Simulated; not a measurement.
Ideal-gas functions of CH4N2Si (`C1=N[SiH2]N1`) at 800 K and 1 bar, from a frequency run at PBE0-D4/def2-TZVP.

Molar mass 72.14 g/mol, point group C1 (symmetry number 1), electronic degeneracy 1, moments of inertia 42.263, 61.228, 97.235 u Å². Harmonic wavenumbers (cm⁻¹, unscaled): 245, 422, 601, 649, 671, 693, 776, 927, 975, 1000, 1100, 1248, 1327, 1570, 2243, 2250, 3093, 3659.

Use S(trans) = R[1.5 ln M + 2.5 ln T − 1.1517]; rotational temperatures θ = 24.2544 K / I; S(rot) = R[ln(√π/σ · √(T³/θAθBθC)) + 1.5]; for each mode x = 1.438777 ν̃/T, S = R[x/(eˣ − 1) − ln(1 − e⁻ˣ)] and H = RT x/(eˣ − 1); 1 cm⁻¹ = 0.0119627 kJ/mol; R = 8.31446 J/(mol·K).

Q: By hand: the entropy, in J/(mol·K).

A: Translation 182.7. Rotation: θ = 0.5739, 0.3961, 0.2494 K, giving 112.5. Vibration, mode by mode: 15.20, 10.80, 8.06, 7.49, 7.24, 7.00, 6.19, 4.97, 4.63, 4.47, 3.88, 3.14, 2.81, 1.99, 0.75, 0.75, 0.21, 0.09, in all 89.7. Electronic 0.0. Sum 384.9 J/(mol·K).

Q: By hand: H − E and G − E in kJ/mol, counted from the electronic energy.

A: Zero-point energy ½ × 23449 × 0.0119627 = 140.3; thermal vibration 42.0; translation, rotation and pV give 4 RT = 26.6. H − E = 208.9 kJ/mol, and G − E = 208.9 − 800 × 384.9/1000 = -99.0 kJ/mol.

Vibration gives 23 % of the entropy. The sum counts one conformer and one mirror image; others add a mixing term.

Wall times of runs on this molecule (8 atoms): PBE0-D4/def2-TZVP relaxation, 30 s; PBE0-D4/def2-TZVP vibrational analysis, 78 s. They ran on 2 threads of Arm Neoverse V2. The hosts were shared with other jobs. The program was a development build.
